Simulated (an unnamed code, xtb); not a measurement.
**Isomers of C4H7ClF2 in order of energy**

7 gas-phase structures of C4H7ClF2, from a drawn sample of its isomers (lower ones may exist). Each was relaxed with GFN2-xTB; where two conformers were screened, the lower at r2SCAN-D4/def2-SVP//GFN2-xTB is listed:

A. `C[C@](F)(CF)CCl`, a singlet
B. `CC[C@](F)(Cl)CF`, a singlet
C. `C[C@@H](F)[C@](C)(F)Cl`, a singlet
D. `C[C@H](Cl)C(C)(F)F`, a singlet
E. `CC[C@H](Cl)C(F)F`, a singlet
F. `C[C@@H](F)[C@H](Cl)CF`, a singlet
G. `CC(C)(Cl)C(F)F`, a singlet

**Question.** Make a reasoned guess at their ranking by r2SCAN-D4/def2-SVP//GFN2-xTB single-point energy.

**Answer.** Calculated order at r2SCAN-D4/def2-SVP//GFN2-xTB: D (0.0), G (13.4), E (30.9), C (30.9), B (51.3), A (60.4), F (64.1) kJ/mol. Less than 1 kcal/mol parts E and C; A and F, so the order within those pairs means little.

Energies above the lowest of each column, in kJ/mol; the last columns are at r2SCAN-D4/def2-SVP geometries and were run for some of them only (a dash: not run or not comparable):

| structure | GFN2-xTB | HF/STO-3G | r2SCAN-D4/def2-SVP//GFN2-xTB | r2SCAN-D4/def2-SVP | CCSD(T)/def2-SVP + ΔMP2/def2-TZVPP |
| --- | --- | --- | --- | --- | --- |
| D | 0.0 | 0.0 | 0.0 | 0.0 | 0.0 |
| G | 1.7 | 12.5 | 13.4 | 13.9 | 10.3 |
| E | 19.1 | 20.4 | 30.9 | 30.4 | 25.0 |
| C | 13.3 | 23.5 | 30.9 | 31.1 | 29.8 |
| B | 25.6 | 35.9 | 51.3 | 49.4 | 44.4 |
| A | 29.6 | 46.8 | 60.4 | 60.4 | – |
| F | 28.7 | 50.2 | 64.1 | – | – |

Every level run on D puts it lowest or level with the lowest. Flexible structures stand in one conformer each, not always the lowest. Frequencies (GFN2-xTB) were run for B, C, D, E, G alone. ΔMP2 is the change of the MP2 energy from the smaller to the larger basis.

Over these structures GFN2-xTB departs from r2SCAN-D4/def2-SVP//GFN2-xTB by 10.0 kJ/mol on average once a common shift is removed. The r2SCAN-D4/def2-SVP//GFN2-xTB energy: about 2.1 s on a shared host (unnamed code).

Hardware for the timed runs behind this: 4 threads of Arm Neoverse V1. The machines were shared, and the unnamed code was a development build.
